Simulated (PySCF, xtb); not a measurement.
Te(I)(OMe) (CH3IOTe), SMILES [Te](I)OC.

GFN2-xTB (xtb 6.7.1) at its own geometry gives an orbital gap of 3.09 eV and a dipole moment of 6.04 D.

Geometry: B3LYP-D3(BJ)/def2-SVP. The structure was generated by enumeration, and PubChem lists no compound with its InChIKey, so it may never have been made. The def2 effective core potentials stand for the cores of I, Te; spin–orbit coupling is left out. One conformer was computed; it need not be the lowest.

Question: What does M06-2X/def2-TZVP (PySCF) give? (The exact figures need the calculation; the answer reports its results.)

Answer: gap 5.47 eV (levels -7.52 and -2.04 eV), dipole 1.59 D.
